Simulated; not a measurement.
Correlation energies from several functionals, in hartree. Species: Rh4+ [Kr] 4d5; C4+ [He]; Bi4+ [Xe] 4f14 5d10 6s1. All-electron calculation, non-relativistic Kohn-Sham, exchange-only B88, spin-polarised, spherical densities, point nucleus. Program: a radial shooting solver on a logarithmic mesh with Libxc functionals. Every spin shell is full or empty, so the densities are truly spherical. Functionals are evaluated on that one density, not self-consistently.

| functional | Rh4+ | C4+ | Bi4+ |
|---|---|---|---|
| PW92 | -3.9646 | -0.17280 | -8.4676 |
| PZ | -3.9559 | -0.17221 | -8.4749 |
| Chachiyo | -3.9071 | -0.16979 | -8.3786 |
| PBEsol | -2.4497 | -0.060250 | -5.5666 |
| LYP | -2.0680 | -0.050226 | -4.3754 |
| P86 | -2.4445 | -0.058188 | -5.5873 |
| PW91 | -2.3418 | -0.056929 | -5.3452 |
| TPSS | -2.1590 | -0.047851 | -4.9758 |
| r2SCAN | -2.1568 | -0.042855 | -5.0068 |
| B95 | -2.6358 | -0.063913 | -6.2119 |

Cost: 3 timed runs behind this took 0.07 to 0.32 s of wall time each, on one thread (processor not recorded).
